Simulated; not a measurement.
Computed with an electronic-structure code on PBE0-D4/def2-TZVP structures; ΔE is electronic, products minus reactants. CBS: MP2 limit from def2 TZ/QZ plus the TZ coupled-cluster correction, frozen cores. This one scheme is used for every species. DFT in def2-TZVPP. For Ge, Se outer-core shells are correlated without core-valence functions, which leaves a few kJ/mol of doubt a bond. Scalar relativity is left out up to krypton. One conformer a species, not always the lowest.

`[OH][GeH2][SeH]` + `CC#N` → `N#CC[SeH]` + `[OH][GeH3]`  (formal exchange of groups at the Se–Ge bond)

```csv
level,ΔE (kJ/mol),difference from CCSD(T)/CBS
LDA (SPW92),135.8,0.8
r2SCAN0-D4,142.7,7.7
B2PLYP,135.1,0.1
revPBE,135.0,0.0
LC-ωPBE,135.6,0.6
RPA@PBE/def2-TZVPP,121.5,-13.5
MP2/def2-SVP,137.0,2.0
SCS-MP2/def2-TZVPP,129.8,-5.2
CCSD/def2-TZVPP,132.2,-2.8
CCSD(T)/def2-TZVPP,131.2,-3.8
CCSD(T)/CBS,135.0,0
```

Question: What do rigid-rotor, harmonic-oscillator terms from PBE0-D4/def2-TZVP frequencies (298.15 K, 1 bar) make of the CCSD(T)/CBS value? (Best estimate.)

Answer: Computed: ΔZPE = -6.9 kJ/mol, ΔH = +127.6 kJ/mol, ΔS = 13 J/(mol·K), ΔG = +123.8 kJ/mol.

Largest T1 diagnostic among the species: 0.012.

In def2-TZVPP, CCSD(T) changes the Hartree–Fock value by −9.4 kJ/mol (the triples alone add −0.9 kJ/mol) and MP2 changes it by −7.0 kJ/mol. Leaving LDA and LC-ωPBE aside and taking each functional with its dispersion term where it has one, the values, not all of them listed here, spread over 12.2 kJ/mol, from revPBE-D4 to r2SCAN0-D4.

CCSD(T)/CBS has its own doubt, a few kJ/mol and more with outer-core shells, so smaller differences from it don't rank the levels.

Wall-clock times of runs on species here (6 to 7 atoms): revPBE-D4/def2-TZVPP single point (4 runs), 0.35 to 2.7 s each; PBE0-D4/def2-TZVPP single point (4 runs), 0.4 to 4.4 s each; r2SCAN0-D4/def2-TZVPP single point (4 runs), 0.7 to 8.5 s each; PBE0-D4/def2-TZVP vibrational analysis (4 runs), 11 s to 2.4 min each. They ran on 2 to 4 threads of various Arm Neoverse and Intel Xeon processors. The hosts were shared, and the program was a development build.
